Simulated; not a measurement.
Two structures of C$_{2}$H$_{7}$BOS, singlet, reached by relaxing down either side of one saddle point (PBE0-D4/def2-TZVP). Energies are electronic, without zero-point energy. Basis: def2-TZVPP and def2-QZVPP; cores frozen in the correlated methods. Extrapolation: Hartree–Fock as exp(−7.88 √X), correlation as X^−2.97. First:

```
12
angstrom
B 0.3292 -0.3020 -0.6879
S 1.2063 -0.7593 -2.2107
O 0.6893 0.8603 -0.0885
C 0.0629 1.3061 1.0963
H 0.1428 0.5634 1.8951
C -0.7880 -1.2577 -0.1394
H 2.0121 0.3148 -2.2510
H -0.9944 1.5280 0.9254
H 0.5672 2.2191 1.4124
H -0.9450 -2.1361 -0.7662
H -0.5382 -1.6064 0.8688
H -1.7442 -0.7299 -0.0543
```

Second:

```xyz
12
angstrom
B -0.8158 0.1416 0.1068
S 2.6328 -0.6080 -0.9065
O -0.3970 1.1862 -0.6185
C -0.3940 1.3800 0.8678
H 3.3162 0.2200 -0.1024
C -1.3162 -1.2981 -0.1156
H 1.7487 0.3482 -1.2395
H -1.0981 2.1430 1.1876
H 0.6081 1.4966 1.2725
H -1.4926 -1.5244 -1.1686
H -0.5616 -1.9945 0.2647
H -2.2304 -1.4905 0.4517
```

**Question.** Which bonds change from the first to the second?

**Answer.** C₂H₇BOS ([CH3][O][B]([CH3])[SH]) → C₂H₅BO ([CH3][B]1[CH2][O]1) + H₂S; bonds formed: B1–C4, S2–H5; bonds broken: B1–S2, C4–H5.

**Question.** Give the saddle point's structure and its height above each. (To be estimated.)

**Answer.** The calculation gives: 303.7 kJ/mol above the first and 91.5 kJ/mol above the second (CCSD(T) at an estimated basis limit (MP2 extrapolated from triple and quadruple zeta, plus CCSD(T) − MP2 in triple zeta)).
| atom | x (Å) | y (Å) | z (Å) |
| --- | --- | --- | --- |
| B1 | -0.1492 | 0.0084 | -0.2551 |
| S2 | 1.8172 | -0.5370 | -0.8590 |
| O3 | -0.5196 | 1.2889 | -0.6374 |
| C4 | 0.0045 | 1.2905 | 0.6998 |
| H5 | 1.2107 | 0.1269 | 0.3906 |
| C6 | -0.9853 | -1.3053 | -0.0989 |
| H7 | 2.1115 | 0.6770 | -1.3544 |
| H8 | -0.7432 | 1.4009 | 1.4847 |
| H9 | 0.8683 | 1.9446 | 0.8207 |
| H10 | -1.2349 | -1.7241 | -1.0779 |
| H11 | -0.4568 | -2.0788 | 0.4644 |
| H12 | -1.9230 | -1.0921 | 0.4226 |

The T1 diagnostic stays at or below 0.014.

Labels in which every atom is bracketed show which atoms are joined, not bond orders.

For scale, one of the runs: CCSD(T)/def2-TZVPP, 264 basis functions, launched by `dft run in.yaml --threads 8 --pin off --events-out ev --progress --plain --max-ram 19148MiB`. Hardware: 8 CPU threads of an Arm Neoverse V1, shared host. Wall time 92 s; peak host memory 6.6 GiB.
